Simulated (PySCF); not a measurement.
Molecule: `[SiH2](CC)Cl`, C2H7ClSi.

Bonds (- single, = double, # triple, : aromatic): C1-C2 1.526 Å, C2-Si3 1.873 Å, Si3-Cl4 2.077 Å. C1 carries H5, H6, H7; C2 carries H8, H9; Si3 carries H10, H11.

Spin–spin couplings on one PBE0-D3(BJ)/def2-SVP geometry, PySCF, gas phase, non-relativistic, equivalent pairs averaged (spin–dipole term only in couplings to heteroatoms); isotopes 29Si, 1H, 13C; basis pcJ-1.

How do the couplings (Hz) change with the functional? Times are CPU seconds on shared hosts with different chips, so compare them loosely.

Results:


```tsv
functional	functions	1J(Si3,H10)	1J(C1,H5)	1J(C2,H8)	1J(C2,Si3)	1J(C1,C2)	2J(H8,H9)	2J(H5,H6)	core-s
HF	186	-273.4	161.7	156.6	-106.9	60.8	-31.9	-29.5	13
LDA	186	-194.6	101.9	101.9	-31.6	19.5	-9.9	-9.1	12
PBE	186	-212.5	122.4	120.6	-43.5	28.1	-14.1	-12.9	16
KT2	186	-241.8	128.6	127.2	-37.2	19.7	-19.2	-17.7	17
B3LYP	186	-237.1	134.0	131.5	-56.0	34.4	-16.1	-14.5	16
PBE0	186	-221.6	126.4	124.1	-54.2	32.6	-16.4	-15.0	17
B97-2	186	-231.3	120.9	118.1	-62.0	32.5	-14.3	-12.9	17
BHandHLYP	186	-250.7	144.1	140.7	-71.1	42.5	-19.6	-17.7	19
CAM-B3LYP	186	-234.3	131.4	128.8	-58.0	34.3	-16.4	-14.8	25
```

Hardware for the timed runs behind this: one thread of Arm Neoverse V1 (where recorded). Some machines were shared with other jobs.
